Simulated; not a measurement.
Species: Sg5+. Configuration: [Rn] 5f14 6d1. Method: Dirac Kohn-Sham, LB94 model potential, spin-unpolarised, spherical densities, finite nucleus; open shells fill j = l - 1/2 first; Fermi nuclear charge, rms radius 5.97 fm (estimated from 0.836 A^(1/3) + 0.57 fm); computed with a radial shooting solver on a logarithmic mesh with Libxc functionals.

Normalised radial functions P(r) = r R(r) (large component), r in bohr:

| r | 6s1/2 | 6p1/2 |
|---|---|---|
| 0.002436 | 0.1658 | 0.0607 |
| 0.002836 | 0.1707 | 0.0690 |
| 0.003302 | 0.1733 | 0.0786 |
| 0.003813 | 0.1729 | 0.0888 |
| 0.004439 | 0.1688 | 0.1011 |
| 0.005168 | 0.1599 | 0.1149 |
| 0.005968 | 0.1461 | 0.1293 |
| 0.006948 | 0.1252 | 0.1459 |
| 0.008088 | 0.0969 | 0.1635 |
| 0.009341 | 0.0629 | 0.1807 |
| 0.01087 | 0.0196 | 0.1984 |
| 0.01266 | -0.0303 | 0.2142 |
| 0.01462 | -0.0818 | 0.2257 |
| 0.01702 | -0.1371 | 0.2316 |
| 0.01981 | -0.1882 | 0.2280 |
| 0.02288 | -0.2264 | 0.2127 |
| 0.02664 | -0.2481 | 0.1806 |
| 0.03101 | -0.2423 | 0.1296 |
| 0.03582 | -0.2051 | 0.0630 |
| 0.0417 | -0.1293 | -0.0241 |
| 0.04854 | -0.0197 | -0.1212 |
| 0.05606 | 0.1033 | -0.2105 |
| 0.06526 | 0.2303 | -0.2841 |
| 0.07598 | 0.3226 | -0.3151 |
| 0.08774 | 0.3464 | -0.2871 |
| 0.1021 | 0.2801 | -0.1872 |
| 0.1189 | 0.1174 | -0.0228 |
| 0.1373 | -0.0972 | 0.1635 |
| 0.1599 | -0.3232 | 0.3396 |
| 0.1861 | -0.4627 | 0.4306 |
| 0.215 | -0.4465 | 0.3904 |
| 0.2502 | -0.2474 | 0.2015 |
| 0.2913 | 0.0896 | -0.0954 |
| 0.3364 | 0.4252 | -0.3878 |
| 0.3917 | 0.6487 | -0.5903 |
| 0.456 | 0.6215 | -0.5873 |
| 0.5266 | 0.3435 | -0.3694 |
| 0.613 | -0.1325 | 0.0319 |
| 0.7137 | -0.6396 | 0.4902 |
| 0.8242 | -1.0044 | 0.8559 |
| 0.9595 | -1.1766 | 1.0792 |
| 1.117 | -1.1258 | 1.1080 |
| 1.29 | -0.9313 | 0.9856 |
| 1.502 | -0.6615 | 0.7636 |
| 1.748 | -0.4062 | 0.5182 |
| 2.019 | -0.2218 | 0.3157 |
| 2.351 | -0.0992 | 0.1612 |
| 2.736 | -0.0365 | 0.0692 |
| 3.16 | -0.0116 | 0.0259 |
| 3.679 | -0.0027 | 0.0073 |
| 4.283 | -0.0005 | 0.0016 |
| 4.946 | -0.0001 | 0.0003 |
| 5.758 | 0.0000 | 0.0000 |

6s1/2: eigenvalue -154.19 eV, 5 radial nodes at r = 0.0116, 0.0497, 0.129, 0.281, 0.590 bohr, <r> = 1.07 bohr, 90 % of the charge inside 1.52 bohr. 6p1/2: eigenvalue -124.04 eV, 4 radial nodes at r = 0.0401, 0.121, 0.278, 0.606 bohr, <r> = 1.16 bohr, 90 % of the charge inside 1.66 bohr.

The run behind this needed 0.28 s on one thread (processor not recorded).
